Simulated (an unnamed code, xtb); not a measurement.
One start, two levels: B(Me)3 (intended: SMILES CB(C)C), every atom displaced at random, sigma 0.20 A.

```xyz
13

B      0.0581    -0.0610    -0.0076
C     -0.0186     0.5852    -1.3102
H      1.2405     1.2435    -1.6157
H     -1.0211     1.6549    -1.0237
H     -0.8468     0.4340    -2.1213
C      0.8568     0.6662     1.0121
H      1.5911    -0.4102     0.8895
H      0.9122     0.5737     2.0081
H      1.4544     1.1054     0.9246
C     -0.7941    -1.1713     0.3390
H     -0.7285    -1.4806     1.1855
H     -0.8218    -2.3416    -0.1870
H     -1.8825    -0.7981    -0.0934
```
Charge 0, spin multiplicity 1.

With GFN2-xTB (xtb 6.7.1) the first stationary point (minimum) lies 11.08 eV below the start; the intended bonds are there; point group C1.

### Question
What does PBE0/def2-TZVP, restricted as run in the unnamed code give from the same start?

### Answer
The same connectivity: the first stationary point (minimum) lies 11.01 eV below the start; the intended bonds are there; point group C1.
Bond lengths (Å): B1–C2 1.569, B1–C6 1.569, B1–C10 1.570, C2–H3 1.094, C2–H4 1.101, C2–H5 1.092, C6–H7 1.100, C6–H8 1.094, C6–H9 1.092, C10–H11 1.092, C10–H12 1.100, C10–H13 1.095; angles (°): C2–B1–C6 120.0, C2–B1–C10 119.6, C6–B1–C10 120.4, B1–C2–H3 113.3, B1–C2–H4 106.3, B1–C2–H5 115.1, H3–C2–H4 105.3, H3–C2–H5 109.4, H4–C2–H5 106.7, B1–C6–H7 106.9, B1–C6–H8 113.0, B1–C6–H9 115.0, H7–C6–H8 105.2, H7–C6–H9 106.8 (the first ones only).  Bonds are judged by distance (1.2 times the sum of covalent radii, 1.32 for bridging hydrogen, 1.5 where pieces are held stiffly; atoms across a flat four-ring of two O, N, S or halogen bridges, and doubly bridged s-block atoms, are not joined).
